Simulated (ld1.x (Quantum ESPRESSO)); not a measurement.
# Transferability test, ultrasoft potential for Cu

```
Element                 : copper (Cu)
Generator               : ld1.x (Quantum ESPRESSO) 7.5
Type                    : ultrasoft
Functional              : PBE
Relativity              : scalar-relativistic
Frozen core             : [Ar]
Valence charge          : 11
Reference configuration : 3d10 4s0 4p1
Partial waves           : 4s (bound, empty): rcut 2.25, rcutus 2.50 bohr; 4s channel at 0.55 Ry: rcut 2.25, rcutus 2.50 bohr; 4p (bound): rcut 1.80, rcutus 2.45 bohr; 4p channel at 1 Ry: rcut 1.80, rcutus 2.45 bohr; 3d (bound): rcut 0.65, rcutus 0.90 bohr; 3d channel at 1.45 Ry: rcut 0.65, rcutus 0.90 bohr
Local potential         : all-electron potential smoothed inside 0.75 bohr (lloc = -2)
Core correction         : none
Augmentation charge     : built from norm-conserving waves at rcut, not smoothed further
```

Energies are relative to the spin-unpolarised reference configuration 3d10 4s0 4p1; without spin polarisation the order of configurations can differ from experiment. Not all tests gave a result: test run stopped at test 6 of 7 (negative rho), 1 before it not solved. Left out of the table: 3d10 4s1 4p0 (pseudo-atom not self-consistent, printed error +1.7 meV).

Its overlap operator is not positive definite in a basis up to 400 Ry (lowest eigenvalue s -0.14), so the file is unfit for use: the generalised eigenproblem breaks down once the basis is large enough, and its test numbers describe a broken file.

| valence configuration | charge | ΔE all-electron (eV) | error AE − PS (meV) |
| --- | --- | --- | --- |
| 3d10 4s0 4p0 | +1 | 4.011 | +1.4 |
| 3d9 4s0 4p0 | +2 | 25.344 | +17 |
| 3d8 4s0 4p0 | +3 | 64.364 | -159 |
| 3d7 4s0 4p0 | +4 | 124.073 | -884 |

Levels in the configuration 3d9 4s0 4p0:

```json
{"level": "3d", "all-electron (eV)": "-29.628", "pseudo (eV)": "-29.657"}
```

The ghost test of this file was not conclusive.

The run behind this took 1.4 s of wall time on one thread (processor not recorded).
